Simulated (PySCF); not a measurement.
Screening by computed properties: pick the candidate that meets the target.

Species are written as SMILES; each is one conformer at its optimised geometry, gas phase, non-relativistic unless stated; the electronic structure was computed with PySCF and density fitting.

Dipoles, sizes and rotational constants follow the conformer. The torsions of the flexible species, by atom-mapped SMILES:
- `[CH:1]#[C:2][CH2:3][C:4]([F:5])=[C:6]=[O:7]`: C2–C3–C4–F5 80°
- `[CH:1]#[C:2][C:3](=[O:4])/[CH:5]=[CH:6]\[F:7]`: C2–C3–C5–C6 0°
- `[CH:1]#[C:2][C@H:3]([F:4])[CH:5]=[C:6]=[O:7]`: C2–C3–C5–C6 -134°
- `[O:1]=[CH:2][C:3]1=[CH:4][C:5]/1=[CH:6]\[F:7]`: O1–C2–C3–C4 180°
- `[CH:1]#[C:2][C:3](=[C:4]=[O:5])[CH2:6][F:7]`: C2–C3–C6–F7 94°

The conformers of `C[C@H]1CCNN1C` and `NN1CCCCC1` aren't listed.

(1) Wanted: smallest rotational constant between 1.1 GHz and 1.3 GHz (GFN2-xTB) and dipole moment below 2.7 D (CAM-B3LYP/def2-SVPD), at GFN2-xTB geometries. Which candidate meets both?
A. `C#CC(=O)/C=C\F`
B. `O=CC1=CC/1=C\F`
C. `C=C(F)C#CC=O`
D. `C#CCC(F)=C=O`
E. `C#C[C@H](F)C=C=O`

(2) Wanted: lowest singlet excitation between 3 eV and 3.6 eV (TDDFT CAM-B3LYP/def2-SVPD) and electronic spatial extent ⟨r²⟩ about the centre of nuclear charge below 800 bohr² (CAM-B3LYP/def2-SVPD), at GFN2-xTB geometries. Which candidate meets both?
A. `C#CC(=C=O)CF`
B. `C#CCC(F)=C=O`
C. `O=CC1=CC/1=C\F`
D. `C#CC(=O)/C=C\F`

(3) Wanted: lowest triplet excitation (Tamm–Dancoff) below 3.1 eV (TDA CAM-B3LYP/def2-SVPD) and HOMO energy below -9 eV (CAM-B3LYP/def2-SVPD), at GFN2-xTB geometries. Which candidate meets both?
A. `C(CC(F)=C=O)#C`
B. `C[C@H]1CCNN1C`
C. `C#CC(=O)/C=C\F`
D. `C=C(F)C#CC=O`
E. `C#C[C@H](F)C=C=O`

(4) Wanted: static isotropic polarisability between 61 au and 72 au (CAM-B3LYP/def2-SVPD) and HOMO–LUMO gap below 7.4 eV (CAM-B3LYP/def2-SVPD), at GFN2-xTB geometries. Which candidate meets both?
A. `C[C@H]1CCNN1C`
B. `O=CC1=CC/1=C\F`
C. `C#CC(=O)/C=C\F`
D. `C1N(N)CCCC1`
E. `C=C(F)C#CC=O`
F. `C#CCC(F)=C=O`

## Answers

(1) E. Computed values:
| species | smallest rotational constant | dipole moment |
| --- | --- | --- |
| C=C(F)C#CC=O | 0.980 GHz | 2.22 D |
| O=CC1=CC/1=C\F | 1.148 GHz | 3.48 D |
| C#C[C@H](F)C=C=O | 1.236 GHz | 1.80 D |
| C#CCC(F)=C=O | 1.424 GHz | 1.61 D |
| C#CC(=O)/C=C\F | 1.531 GHz | 3.18 D |

(2) A. Computed values:
```csv
species,lowest singlet excitation,electronic spatial extent ⟨r²⟩ about the centre of nuclear charge
C#CCC(F)=C=O,2.60 eV,805 bohr²
O=CC1=CC/1=C\F,3.24 eV,901 bohr²
C#CC(=C=O)CF,3.43 eV,789 bohr²
C#CC(=O)/C=C\F,3.81 eV,712 bohr²
```

(3) D. Computed values:
```
         species  lowest triplet excitation (Tamm–Dancoff)  HOMO energy
  C(CC(F)=C=O)#C                                   2.15 eV     -8.38 eV
    C=C(F)C#CC=O                                   3.00 eV     -9.22 eV
  C#CC(=O)/C=C\F                                   3.28 eV     -9.61 eV
C#C[C@H](F)C=C=O                                   3.44 eV     -8.88 eV
   C[C@H]1CCNN1C                                   6.02 eV     -7.70 eV
```

(4) B. Computed values:
```csv
species,static isotropic polarisability,HOMO–LUMO gap
C#CCC(F)=C=O,59.9 au,7.34 eV
C#CC(=O)/C=C\F,62.0 au,8.27 eV
O=CC1=CC/1=C\F,66.3 au,6.03 eV
C=C(F)C#CC=O,69.9 au,7.50 eV
C[C@H]1CCNN1C,74.2 au,8.99 eV
C1N(N)CCCC1,75.9 au,9.20 eV
```

Cost: 8 timed runs behind this (TDDFT CAM-B3LYP/def2-SVPD; inputs of 10 to 19 atoms) needed 21 s to 2.2 min of wall time each (median 37 s), on one thread of various Arm Neoverse and Intel Xeon processors (where recorded). Some hosts were shared with other jobs, which can slow a run.
